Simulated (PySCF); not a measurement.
## Field gradients at the hydrogen positions

Species: InMe2(PH2), C2H8InP.
Structure used (PBE0-D3(BJ)/def2-SVP), in Å, numbered top down from 1:
```xyz
12
C2H8InP angstrom
In    -0.0612   -0.0783    0.1196
C      2.1054   -0.1663    0.0779
H      2.4387   -1.0141   -0.5387
H      2.4782   -0.3294    1.1017
H      2.5487    0.7613   -0.3112
C     -1.2083    1.7554   -0.0193
H     -2.2881    1.5596    0.0340
H     -0.9838    2.2667   -0.9681
H     -0.9282    2.4336    0.8017
P     -1.3104   -2.2320    0.5252
H     -2.3022   -1.9558   -0.4663
H     -0.4887   -3.0008   -0.3565
```

Level: PBE0/pcSseg-1 (def2-TZVP on In) (PySCF, non-relativistic but for the core potentials past Kr); Q(2H) = 0.00286 b; rigid geometry, the same for H and D, with no vibrational averaging.

Q: Tabulate Vzz, the asymmetry η and χzz = 234.96 MHz × Q × Vzz for every hydrogen position.

A: 
```tsv
atom	bonded to	bond length (Å)	Vzz (au)	η	χzz (kHz)
H3	C2	1.100	0.3027	0.04	203
H4	C2	1.102	0.3008	0.04	202
H5	C2	1.099	0.3041	0.04	204
H7	C6	1.099	0.3043	0.04	204
H8	C6	1.101	0.3020	0.04	203
H9	C6	1.101	0.3016	0.04	203
H11	P10	1.429	0.1748	0.09	117
H12	P10	1.430	0.1746	0.09	117
```

Q: Average by the element that carries the hydrogen.

A: on C: 203 kHz over 6 positions, mean bond length 1.100 Å; on P: 117 kHz over 2 positions, mean bond length 1.429 Å.

The structure is a single PBE0-D3(BJ)/def2-SVP conformer in the gas phase; no vibrational or solvent corrections. Atoms past krypton carry effective core potentials; spin–orbit coupling is left out. With so small a basis the couplings can be 20 % off.

The PBE0/pcSseg-1 In:def2-TZVP NMR shielding run behind this (12 atoms in its input) took 19 s of wall time on one thread (processor not recorded).
